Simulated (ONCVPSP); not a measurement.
**How hard is this Rb ONCV potential?**

rubidium, optimised norm-conserving Vanderbilt (ONCV), made with ONCVPSP 4.0.1 (PBE, fully relativistic). Core [Ar] 3d10, reference 4s2 4p6 5s1. Waves: 4s+5s: rc 2.55 bohr, ncon 4, nbas 8, qcut 4.3 1/bohr, 2 projectors; 4p: rc 1.60 bohr, ncon 4, nbas 8, qcut 6.2 1/bohr, 2 projectors, debl 1.1 Ha; d scattering state at 0.39 Ha: rc 2.60 bohr, ncon 4, nbas 9, qcut 3.2 1/bohr, 2 projectors, debl 2.4 Ha. Local part: polynomial inside 1.15 bohr (lpopt 5, dvloc0 6 Ha). Core correction: polynomial model core, fcfact 0.3.

Open shells are filled in proportion to 2j + 1.

Problem. For each optimised wave give the share of its norm inside rc, the residual kinetic energy above qcut (Ha) and the cutoffs (Ha) for errors of 10, 1, 0.1 and 0.01 mHa per electron.

Solution.

| wave | norm inside rc | residual KE | 10 mHa | 1 mHa | 0.1 mHa | 0.01 mHa |
| --- | --- | --- | --- | --- | --- | --- |
| 4s | 0.964 | 6.1e-06 | 2.3 | 4.3 | 7.1 | 9.3 |
| 5s | 0.048 | 8.0e-06 | 1.6 | 2.8 | 6.8 | 9.2 |
| 4p j=3/2 | 0.472 | 1.3e-04 | 8.2 | 15.3 | 20.7 | 72.2 |
| p projector 2 j=3/2 | 0.132 | 9.1e-05 | 5.2 | 14.6 | 19.4 | 46.6 |
| 4p j=1/2 | 0.496 | 1.5e-04 | 6.0 | 15.3 | 21.1 | 73.3 |
| p projector 2 j=1/2 | 0.132 | 1.0e-04 | 5.3 | 14.7 | 19.5 | 45.3 |
| d projector 1 j=5/2 | 0.271 | 5.8e-03 | 4.7 | 15.1 | 43.0 | 49.4 |
| d projector 2 j=5/2 | 0.190 | 2.0e-01 | 8.2 | 33.9 | 56.0 | 63.6 |
| d projector 1 j=3/2 | 0.398 | 4.2e-03 | 4.4 | 10.6 | 41.8 | 48.6 |
| d projector 2 j=3/2 | 0.191 | 2.1e-01 | 8.8 | 38.4 | 56.7 | 66.4 |

The occupied waves need 15 Ha and 21 Ha for 1 and 0.1 mHa. The cutoffs count occupied waves only; projector 2 of the d channel, the hardest unoccupied one, needs 38 Ha at the loose tolerance.

The ONCVPSP run behind this took 5.4 s (wall time) on one thread (processor not recorded).
